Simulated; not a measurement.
Bond length: PBE against PBE0 for 12 species with Si–H bonds (Å; each level at its own relaxed geometries; where no basis is named, def2-TZVP; DFT functionals carry a dispersion term only where D3 is named).

```tsv
species	quantity	PBE	PBE0	PBE − PBE0
H6S2Si2 (SMILES [SiH3][SiH](S)S), singlet	mean Si–H bond	1.496	1.487	+0.009
Cl2H6Si3 (SMILES [SiH3][Si]([SiH3])(Cl)Cl), singlet	mean Si–H bond	1.495	1.486	+0.009
FH5O2Si2 (SMILES O[Si](O)(F)[SiH3]), singlet	mean Si–H bond	1.496	1.487	+0.009
ClH5OSi2 (SMILES O[Si@@H]([SiH3])Cl), singlet	mean Si–H bond	1.496	1.486	+0.009
H4OSi3, bonds 4 H–Si, 2 O–Si, 2 Si–Si (C1), singlet	mean Si–H bond	1.499	1.489	+0.010
CH4F2Si (SMILES C[SiH](F)F), singlet	mean Si–H bond	1.487	1.477	+0.010
[H6NSi2]+, singlet	mean Si–H bond	1.483	1.473	+0.010
F2H4OSi2 (SMILES F[SiH2]O[SiH2]F), singlet	mean Si–H bond	1.486	1.476	+0.010
silole (SMILES C1=C[SiH2]C=C1), singlet	mean Si–H bond	1.498	1.489	+0.010
[H7Si3]+, singlet	mean Si–H bond	1.492	1.482	+0.011
[C2H7Si]+, singlet	mean Si–H bond	1.487	1.476	+0.011
[Cl2HSi]+, singlet	mean Si–H bond	1.478	1.467	+0.012
```

Over these rows PBE lies above PBE0 in 12 and below it in 0. Mean signed difference +0.010 Å (median +0.010), mean absolute 0.010 Å. Range: +0.009 (H6S2Si2 (SMILES [SiH3][SiH](S)S), singlet) to +0.012 ([Cl2HSi]+, singlet); nearest: H6S2Si2 (SMILES [SiH3][SiH](S)S), singlet; Cl2H6Si3 (SMILES [SiH3][Si]([SiH3])(Cl)Cl), singlet; FH5O2Si2 (SMILES O[Si](O)(F)[SiH3]), singlet; ClH5OSi2 (SMILES O[Si@@H]([SiH3])Cl), singlet.

PBE0 is itself an approximate functional, so these are differences between two approximations. How the rows were picked: each rests on the lowest structure that PBE0 found for a species, here main-group singlets alone whose bonds of this kind lie within 0.06 Å of each other, and only if it has the bonds drawn (isomer and cluster sets apart). 67 such values of this class stand on points that pass the checks (modes over 15 cm⁻¹, clear bonding, no singlet with degenerate open orbitals and, where defined, T1 under 0.022 for singlets or 0.03 for open shells and <S²> within 0.1 of the pure value); species with a large T1 in CCSD(T) are not taken. For 65 of them PBE reaches like points (same bonds, angles within 12°, torsions within 30°, angle sums at three-coordinate atoms within 8°) that pass too; the other 2 are left out, so the spread may be understated. These 12, one a species, are a random draw from those not tabulated elsewhere. Differences are taken before rounding.
